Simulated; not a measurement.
Reactions of CH$_{8}$O$_{2}$Si$_{2}$ (`OC[SiH2]O[SiH3]`).

Computed with an electronic-structure code on PBE0-D4/def2-TZVP structures; ΔE is electronic, products minus reactants. CCSD(T)/CBS is the MP2 limit (def2-TZVPP, def2-QZVPP) plus CCSD(T) − MP2 in def2-TZVPP, frozen cores. This one scheme is used for every species. Functionals use def2-TZVPP. def2 core potentials past Kr. For As, Ge, Sn outer-core shells are correlated without core-valence functions, which leaves a few kJ/mol of doubt a bond. Scalar relativity is left out up to krypton. Each species was taken in one conformer, which may not be the lowest.

| reaction | CCSD(T)/CBS(def2) (kJ/mol) |
| --- | --- |
| `OC[SiH2]O[SiH3]` + `N=[C]1[CH2][GeH2]1` → `[SiH3]/N=[C]1/[CH2][GeH2]1` + `OC[SiH2]O` | ? |
| `OC[SiH2]O[SiH3]` + `[SiH3]C1=CN1` → `[SiH3]C1=CN1[SiH3]` + `OC[SiH2]O` | ? |
| `OC[SiH2]O[SiH3]` + arsine → `OC[SiH2][AsH2]` + silanol | 82 |
| `OC[SiH2]O[SiH3]` + `C=CNC` → `C=CN(C)[SiH3]` + `OC[SiH2]O` | 53 |
| `OC[SiH2]O[SiH3]` + `[AlH2][SiH2]S` → `OC[SiH2]S` + `[AlH2][SiH2]O[SiH3]` | 16 |
| `OC[SiH2]O[SiH3]` + `[SiH3][AsH2]` → `OC[SiH2][AsH2]` + disiloxane | 8 |
| `OC[SiH2]O[SiH3]` + `C[S][Sn][NH2]` → `N[SiH2]CO` + `C[S][Sn][O][SiH3]` | ? |
| `OC[SiH2]O[SiH3]` + `C=[N][SnH3]` → `C=N[SiH2]O[SiH3]` + `O[CH2][SnH3]` | -35 |
| `OC[SiH2]O[SiH3]` + `C#CC=O` → `O=C[SiH2]O[SiH3]` + `C#CCO` | 13 |
| `OC[SiH2]O[SiH3]` + `O[SiH]([SiH3])CCl` → `OC[SiH2]CCl` + `O[SiH]([SiH3])O[SiH3]` | -3 |

(1) Fill in the missing values. (An estimate is asked.)

Largest T1 diagnostic: 0.016, for `C[S][Sn][O][SiH3]`.

Results:

(1) Computed: `OC[SiH2]O[SiH3]` + `N=[C]1[CH2][GeH2]1` → `[SiH3]/N=[C]1/[CH2][GeH2]1` + `OC[SiH2]O`: +57.9 kJ/mol; `OC[SiH2]O[SiH3]` + `[SiH3]C1=CN1` → `[SiH3]C1=CN1[SiH3]` + `OC[SiH2]O`: +84.3 kJ/mol; `OC[SiH2]O[SiH3]` + `C[S][Sn][NH2]` → `N[SiH2]CO` + `C[S][Sn][O][SiH3]`: +12.7 kJ/mol.

Wall-clock times of runs on species here (4 to 14 atoms): PBE0-D4/def2-TZVPP single point (28 runs), 0.35 to 10 s each on 2 to 4 threads, plus one NVIDIA H100 GPU for one of the runs; PBE0-D4/def2-TZVP vibrational analysis (21 runs), 4.7 s to 3.8 min each on 2 to 4 threads, plus one NVIDIA H100 GPU for one of the runs. They ran on various AMD EPYC, Arm Neoverse and Intel Xeon processors (where recorded). Some hosts and some GPUs were shared, so the times are rough. The program was a development build.
